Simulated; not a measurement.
A nudged elastic band was laid between two geometries of CH₆B₂Si (10 atoms, charge 0, multiplicity 1).

All numbers below come from RKS PBE0-D4/6-31G.

```json
{"movable images": "5", "climbing image": "yes", "spring": "5.0 eV/Å²", "optimiser": "quadratic models (default)", "start path": "through a guess of the saddle point", "force threshold": "0.05 eV/Å", "iteration limit": "60", "end points": "relaxed"}
```

Image 0:

```xyz
10
Properties=species:S:1:pos:R:3
B -1.316 1.547 -0.938
B -0.517 0.508 0.068
C 0.569 -0.499 -0.324
Si 1.281 -1.506 0.914
H -2.354 1.257 -1.478
H -0.930 2.668 -1.152
H -0.833 0.558 1.240
H 0.913 -0.611 -1.351
H 2.348 -2.535 0.685
H 0.839 -1.387 2.336
```

Image 6:

```xyz
10
Properties=species:S:1:pos:R:3
B -1.316 1.548 -0.938
B -0.516 0.506 0.064
C 0.570 -0.502 -0.327
Si 1.281 -1.505 0.915
H -2.355 1.259 -1.477
H -0.931 2.670 -1.148
H -0.831 0.555 1.236
H 0.914 -0.614 -1.354
H 0.836 -1.382 2.336
H 2.349 -2.535 0.692
```

(1) What changes between the two ends?

(2) What energy profile does the band end with?

(3) What is the geometry of the highest image?

Answers

(1) No bond is made or broken. The dihedral B2–C3–Si4–H10 goes from 0 to 180°. The two ends are copies of one structure, up to a mirror image or an exchange of like atoms.

(2) It converged. The highest image is number 4 of 0 to 6, 0.61 eV above the ends, which have the same energy within 2 meV. Beside the main top the profile has a ripple of under 15 meV (maxima at images 2, 4), which may be a very shallow well or noise. A vibrational analysis at the climbing image gives one clearly imaginary mode, 391i cm⁻¹: a first-order saddle point. Limits of this set-up: no polarisation functions.

```
image  path coordinate (Å)  energy (eV)  dihedral B2–C3–Si4–H10 (°)
    0                 0.00         0.00                           0
    1                 1.25         0.12                          24
    2                 2.49         0.61                          63
    3                 3.74         0.60                         100
    4                 4.99         0.61                         111
    5                 6.41         0.13                         144
    6                 7.82         0.00                         180
```

(3) 
```xyz
10
Properties=species:S:1:pos:R:3
B -1.287 1.411 -0.724
B -0.027 0.508 -0.135
C 0.888 -0.464 -0.739
Si 0.904 -1.272 0.872
H -2.429 1.166 -0.440
H -1.098 2.338 -1.466
H -0.041 0.469 1.150
H 1.083 -0.780 -1.751
H 1.705 -0.762 2.028
H 0.302 -2.615 1.205
```

Run time: 5.8 min on 1 thread of Arm Neoverse V1, with other jobs on the host, peak memory 0.12 GiB.
